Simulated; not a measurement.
```yaml
crystal:
  periodic: [false, false, false]
  atoms:
    - {symbol: In, position_ang: [0.417404, -0.077488, -2.232372]}
    - {symbol: N, position_ang: [0.412723, -0.068561, 0.177240]}
    - {symbol: C, position_ang: [1.488411, -0.980577, 0.587205]}
    - {symbol: C, position_ang: [0.710536, 1.293594, 0.635599]}
    - {symbol: C, position_ang: [-0.873856, -0.568409, 0.713556]}
    - {symbol: C, position_ang: [-2.090967, 0.246834, 0.316582]}
    - {symbol: H, position_ang: [1.566293, -1.031094, 1.691362]}
    - {symbol: H, position_ang: [2.445464, -0.635431, 0.172353]}
    - {symbol: H, position_ang: [1.284415, -1.989362, 0.199110]}
    - {symbol: H, position_ang: [-0.043445, 1.997132, 0.259273]}
    - {symbol: H, position_ang: [0.739768, 1.346247, 1.742566]}
    - {symbol: H, position_ang: [1.689897, 1.600557, 0.240610]}
    - {symbol: H, position_ang: [-0.984081, -1.600645, 0.343470]}
    - {symbol: H, position_ang: [-0.795275, -0.626054, 1.820713]}
    - {symbol: H, position_ang: [-2.996685, -0.262811, 0.678229]}
    - {symbol: H, position_ang: [-2.171587, 0.344163, -0.777011]}
    - {symbol: H, position_ang: [-2.085724, 1.256418, 0.754363]}
    - {symbol: H, position_ang: [2.153763, -0.014485, -2.380891]}
    - {symbol: H, position_ang: [-0.479517, 1.384553, -2.537092]}
    - {symbol: H, position_ang: [-0.387538, -1.614591, -2.404846]}
basis:
  gaussian: {orbitals: def2-TZVP, nuclear_model: gaussian}
hamiltonian: {xc: {name: BHLYP}, dispersion: d3bj}
scf: {omitted_lower_state_checks: [starts]}
```

```sh
$ dft run in.yaml --threads 2 --pin off --events-out ev --progress --plain --max-ram 32768MiB --backend cuda --devices 0, --max-vram 18GiB
```

Output, abridged:

```
Functional definition: BHLYP
2194 factors; their error is unknown
mean field evaluation 1: about -11028.7391 eV, gradient 5.5e1 eV
mean field evaluation 2: about -11029.8219 eV, gradient 5.0e1 eV
mean field evaluation 4: about -11035.6921 eV, gradient 3.0e0 eV
mean field evaluation 8: about -11035.7081 eV, gradient 1.2e-1 eV
mean field evaluation 16: about -11035.7955 eV, gradient 2.6e-4 eV
mean field -11035.79545633 eV, -405.5580026891 hartree, gradient 5.6e-5 eV, S^2 0.000000; 0 other end points of the search recorded, 0 dependent functions left out
reference -11035.79570256 eV, -405.5580117383 hartree; 33, 33 occupied and 256, 256 virtual orbitals, 2194 factors
Total energy: -11036.50125212 eV, -405.5839402061 hartree
Checks for a lower state left out: starts
```

Run time 9.5 s (2 threads of AMD EPYC 7R13 on a shared host and a share (18 GiB) of an NVIDIA H100 80GB HBM3), peak host memory 0.86 GiB.

In the def2 sets In takes a core potential; there is no spin–orbit coupling.
